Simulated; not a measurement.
Species: No5+. Configuration: [Rn] 5f11.

Method: Dirac Kohn-Sham, BLYP, spin-unpolarised, spherical densities, finite nucleus; open shells fill j = l - 1/2 first; Fermi nuclear charge, rms radius 5.9 fm (estimated from 0.836 A^(1/3) + 0.57 fm); computed with a radial shooting solver on a logarithmic mesh with Libxc functionals.

Energy parts (hartree):
part                       energy
total                 -36755.6334
kinetic                48010.7105
electron-nucleus      -97447.4299
Hartree                13263.2404
exchange-correlation    -582.1544

Orbitals (lengths in bohr, moments of r in powers of bohr; <r^-3> diverges for s and p1/2; r(90%) holds 90 % of the orbital's charge):
[
 {"orbital": "1s1/2", "occ.": "2", "eigenvalue (hartree)": "-5495.786", "<r^2>": "0.0001930", "r(90%)": "0.0218", "<r^-3>": "-", "<1/r>": "149.4", "small-component weight": "1.63e-01"},
 {"orbital": "2s1/2", "occ.": "2", "eigenvalue (hartree)": "-1071.168", "<r^2>": "0.002789", "r(90%)": "0.0764", "<r^-3>": "-", "<1/r>": "38.79", "small-component weight": "3.92e-02"},
 {"orbital": "2p1/2", "occ.": "2", "eigenvalue (hartree)": "-1038.646", "<r^2>": "0.001866", "r(90%)": "0.0654", "<r^-3>": "-", "<1/r>": "38.92", "small-component weight": "3.96e-02"},
 {"orbital": "2p3/2", "occ.": "4", "eigenvalue (hartree)": "-800.2444", "<r^2>": "0.003019", "r(90%)": "0.0810", "<r^-3>": "51770", "<1/r>": "25.71", "small-component weight": "3.18e-02"},
 {"orbital": "3s1/2", "occ.": "2", "eigenvalue (hartree)": "-280.7525", "<r^2>": "0.01816", "r(90%)": "0.186", "<r^-3>": "-", "<1/r>": "13.91", "small-component weight": "1.37e-02"},
 {"orbital": "3p1/2", "occ.": "2", "eigenvalue (hartree)": "-265.4211", "<r^2>": "0.01609", "r(90%)": "0.178", "<r^-3>": "-", "<1/r>": "13.85", "small-component weight": "1.37e-02"},
 {"orbital": "3p3/2", "occ.": "4", "eigenvalue (hartree)": "-209.0306", "<r^2>": "0.02209", "r(90%)": "0.207", "<r^-3>": "13450", "<1/r>": "10.34", "small-component weight": "1.14e-02"},
 {"orbital": "3d3/2", "occ.": "4", "eigenvalue (hartree)": "-184.9192", "<r^2>": "0.01635", "r(90%)": "0.184", "<r^-3>": "2419", "<1/r>": "10.24", "small-component weight": "1.13e-02"},
 {"orbital": "3d5/2", "occ.": "6", "eigenvalue (hartree)": "-174.2592", "<r^2>": "0.01792", "r(90%)": "0.191", "<r^-3>": "1739", "<1/r>": "9.622", "small-component weight": "1.07e-02"},
 {"orbital": "4s1/2", "occ.": "2", "eigenvalue (hartree)": "-77.38491", "<r^2>": "0.08252", "r(90%)": "0.387", "<r^-3>": "-", "<1/r>": "5.964", "small-component weight": "5.16e-03"},
 {"orbital": "4p1/2", "occ.": "2", "eigenvalue (hartree)": "-70.16628", "<r^2>": "0.08108", "r(90%)": "0.387", "<r^-3>": "-", "<1/r>": "5.864", "small-component weight": "5.07e-03"},
 {"orbital": "4p3/2", "occ.": "4", "eigenvalue (hartree)": "-54.71960", "<r^2>": "0.1064", "r(90%)": "0.441", "<r^-3>": "3757", "<1/r>": "4.663", "small-component weight": "4.18e-03"},
 {"orbital": "4d3/2", "occ.": "4", "eigenvalue (hartree)": "-43.34654", "<r^2>": "0.1031", "r(90%)": "0.442", "<r^-3>": "648.6", "<1/r>": "4.492", "small-component weight": "3.96e-03"},
 {"orbital": "4d5/2", "occ.": "6", "eigenvalue (hartree)": "-40.63742", "<r^2>": "0.1107", "r(90%)": "0.457", "<r^-3>": "451.7", "<1/r>": "4.272", "small-component weight": "3.76e-03"},
 {"orbital": "4f5/2", "occ.": "6", "eigenvalue (hartree)": "-25.65139", "<r^2>": "0.09897", "r(90%)": "0.448", "<r^-3>": "118.3", "<1/r>": "4.039", "small-component weight": "3.42e-03"},
 {"orbital": "4f7/2", "occ.": "8", "eigenvalue (hartree)": "-24.88970", "<r^2>": "0.1024", "r(90%)": "0.455", "<r^-3>": "109.1", "<1/r>": "3.957", "small-component weight": "3.34e-03"},
 {"orbital": "5s1/2", "occ.": "2", "eigenvalue (hartree)": "-19.83132", "<r^2>": "0.3332", "r(90%)": "0.769", "<r^-3>": "-", "<1/r>": "2.721", "small-component weight": "1.83e-03"},
 {"orbital": "5p1/2", "occ.": "2", "eigenvalue (hartree)": "-16.79815", "<r^2>": "0.3528", "r(90%)": "0.796", "<r^-3>": "-", "<1/r>": "2.612", "small-component weight": "1.72e-03"},
 {"orbital": "5p3/2", "occ.": "4", "eigenvalue (hartree)": "-12.70936", "<r^2>": "0.4626", "r(90%)": "0.911", "<r^-3>": "988.7", "<1/r>": "2.150", "small-component weight": "1.38e-03"},
 {"orbital": "5d3/2", "occ.": "4", "eigenvalue (hartree)": "-8.26303", "<r^2>": "0.5499", "r(90%)": "1.01", "<r^-3>": "148.2", "<1/r>": "1.936", "small-component weight": "1.16e-03"},
 {"orbital": "5d5/2", "occ.": "6", "eigenvalue (hartree)": "-7.65724", "<r^2>": "0.5933", "r(90%)": "1.05", "<r^-3>": "101.2", "<1/r>": "1.847", "small-component weight": "1.09e-03"},
 {"orbital": "5f5/2", "occ.": "6", "eigenvalue (hartree)": "-2.68589", "<r^2>": "1.042", "r(90%)": "1.45", "<r^-3>": "16.18", "<1/r>": "1.396", "small-component weight": "6.59e-04"},
 {"orbital": "5f7/2", "occ.": "5", "eigenvalue (hartree)": "-2.58622", "<r^2>": "1.095", "r(90%)": "1.49", "<r^-3>": "14.56", "<1/r>": "1.360", "small-component weight": "6.31e-04"},
 {"orbital": "6s1/2", "occ.": "2", "eigenvalue (hartree)": "-4.66057", "<r^2>": "1.517", "r(90%)": "1.65", "<r^-3>": "-", "<1/r>": "1.166", "small-component weight": "4.77e-04"},
 {"orbital": "6p1/2", "occ.": "2", "eigenvalue (hartree)": "-3.69313", "<r^2>": "1.805", "r(90%)": "1.81", "<r^-3>": "-", "<1/r>": "1.057", "small-component weight": "4.00e-04"},
 {"orbital": "6p3/2", "occ.": "4", "eigenvalue (hartree)": "-2.95530", "<r^2>": "2.470", "r(90%)": "2.12", "<r^-3>": "170.9", "<1/r>": "0.8708", "small-component weight": "2.93e-04"}
]

The highest occupied level is 5f7/2 at -70.375 eV. The electron density at the nucleus is 1.45e+07 e/bohr^3. Summed over all electrons, <r^2> = 40.82 bohr^2, which gives a Langevin (diamagnetic) susceptibility term of -32.3 x 10^-6 cm^3/mol. The density falls to 0.001 e/bohr^3 at r = 3.01 bohr.

The run behind this needed 0.2 s (wall time) on one thread (processor not recorded).
